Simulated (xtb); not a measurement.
xtb input (GFN1-xTB):

```bash
xtb mol.xyz --gfn 1 --sp --chrg 0 --uhf 1
```
mol.xyz:
```
7

Si    -2.13123191    -0.14210073     0.06557231
Si     0.12863962     0.06269911    -0.58938946
Cl     1.15973439    -1.62466275     0.04474960
Cl     0.94610063     1.72220185     0.35416074
H     -2.22692518    -0.28427031     1.53733260
H     -2.84496619     1.07481563    -0.38119629
H     -2.69101198    -1.33708735    -0.60417204
```

End of the output:

```
         :::::::::::::::::::::::::::::::::::::::::::::::::::::
         ::                     SUMMARY                     ::
         :::::::::::::::::::::::::::::::::::::::::::::::::::::
         :: total energy             -13.893682183516 Eh    ::
         :: gradient norm              0.026112360558 Eh/a0 ::
         :: HOMO-LUMO gap              2.397052858059 eV    ::
         ::.................................................::
         :: SCC energy               -13.940465308394 Eh    ::
         :: -> electrostatic           0.005076631772 Eh    ::
         :: repulsion energy           0.050140725436 Eh    ::
         :: dispersion energy         -0.003357600559 Eh    ::
         :: halogen bond corr.         0.000000000000 Eh    ::
         :: add. restraining           0.000000000000 Eh    ::
         :: total charge              -0.000000000000 e     ::
         :::::::::::::::::::::::::::::::::::::::::::::::::::::

           -------------------------------------------------
          |                Property Printout                |
           -------------------------------------------------

    * Orbital Energies and Occupations

         #    Occupation            Energy/Eh            Energy/eV
      -------------------------------------------------------------
         1        2.0000           -0.9110110             -24.7899
         2        2.0000           -0.9089540             -24.7339
         3        2.0000           -0.6419670             -17.4688
         4        2.0000           -0.5756363             -15.6639
         5        2.0000           -0.4972993             -13.5322
         6        2.0000           -0.4943212             -13.4512
         7        2.0000           -0.4869942             -13.2518
         8        2.0000           -0.4823020             -13.1241
         9        2.0000           -0.4785318             -13.0215
        10        2.0000           -0.4768703             -12.9763
        11        2.0000           -0.4657791             -12.6745
        12        2.0000           -0.4317721             -11.7491
        13        1.0000           -0.3218102              -8.7569 (HOMO)
        14                         -0.2337201              -6.3598 (LUMO)
        15                         -0.2323801              -6.3234
Note: The following floating-point exceptions are signalling: IEEE_DENORMAL
normal termination of xtb
        16                         -0.1908640              -5.1937
        17                         -0.1776360              -4.8337
        18                         -0.1647775              -4.4838
        19                         -0.0928577              -2.5268
        20                         -0.0853863              -2.3235
        21                         -0.0824789              -2.2444
        22                         -0.0697749              -1.8987
        23                         -0.0696259              -1.8946
        24                         -0.0589935              -1.6053
       ...                                ...                  ...
        42                          1.3585699              36.9686
      -------------------------------------------------------------
                  HL-Gap            0.0880901 Eh            2.3971 eV
             Fermi-level           -0.3272781 Eh           -8.9057 eV

  Mulliken/CM5 charges         n(s)   n(p)   n(d)
     1Si    0.19681 -0.04629   1.334  1.989  0.480
     2Si    0.24940  0.16470   1.383  1.590  0.778
     3Cl   -0.12490 -0.08368   1.894  5.231 -0.001
     4Cl   -0.12490 -0.08368   1.894  5.231 -0.001
     5H    -0.06259  0.01891   1.063  0.000  0.000
     6H    -0.06691  0.01502   1.067  0.000  0.000
     7H    -0.06691  0.01502   1.067  0.000  0.000

Wiberg/Mayer (AO) data.
largest (>0.10) Wiberg bond orders for each atom

 ---------------------------------------------------------------------------
     #   Z sym  total        # sym  WBO       # sym  WBO       # sym  WBO
 ---------------------------------------------------------------------------
     1  14 Si   3.984 --     2 Si   1.095     6 H    0.913     7 H    0.913
                             5 H    0.910
     2  14 Si   3.909 --     3 Cl   1.350     4 Cl   1.350     1 Si   1.095
     3  17 Cl   1.460 --     2 Si   1.350
     4  17 Cl   1.460 --     2 Si   1.350
     5   1 H    0.990 --     1 Si   0.910
     6   1 H    0.990 --     1 Si   0.913
     7   1 H    0.990 --     1 Si   0.913
 ---------------------------------------------------------------------------

Topologies differ in total number of bonds
Writing topology from bond orders to xtbtopo.mol

 dipole moment from electron density (au)
     X       Y       Z
  -0.5573   0.0068  -0.4586  total (Debye):    1.835

           -------------------------------------------------
          | TOTAL ENERGY              -13.893682183516 Eh   |
          | GRADIENT NORM               0.026112360558 Eh/α |
          | HOMO-LUMO GAP               2.397052858059 eV   |
           -------------------------------------------------

------------------------------------------------------------------------
------------------------------------------------------------------------
 total:
 SCF:
```
